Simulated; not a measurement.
Values are calculated unless marked as measured or tabulated.
Species: neutral moscovium. Configuration: [Rn] 5f14 6d10 7s2 7p3 (a chosen configuration; the ground configuration is not known). Level of theory: Dirac Kohn-Sham, PBEsol, spin-unpolarised, spherical densities, finite nucleus; open shells fill j = l - 1/2 first; Fermi nuclear charge, rms radius 6.1 fm (estimated from 0.836 A^(1/3) + 0.57 fm) (a radial shooting solver on a logarithmic mesh with Libxc functionals).

Unscreened Slater integrals over Kohn-Sham orbitals (cm^-1). Large and small components are both included.

integral,value
"F0(7p3/2,7p3/2)",52465
"F2(7p3/2,7p3/2)",27419
"F0(7p3/2,7p1/2)",61119
"G2(7p3/2,7p1/2)",25201
"F0(7p3/2,7s1/2)",64052
"G1(7p3/2,7s1/2)",23662
"F0(7p3/2,6d5/2)",66594
"F2(7p3/2,6d5/2)",19406
"G1(7p3/2,6d5/2)",7638.1
"G3(7p3/2,6d5/2)",6131.8
"F0(7p1/2,7p1/2)",77707
"F0(7p1/2,7s1/2)",84831
"G1(7p1/2,7s1/2)",55965
"F0(7p1/2,6d5/2)",92303
"G3(7p1/2,6d5/2)",20782
"F0(7s1/2,7s1/2)",94726
"F0(7s1/2,6d5/2)",106550
"G2(7s1/2,6d5/2)",37894
"F0(6d5/2,6d5/2)",129470
"F2(6d5/2,6d5/2)",69009
"F4(6d5/2,6d5/2)",46459

Time and hardware: the calculation behind this took 0.32 s on one thread (processor not recorded).
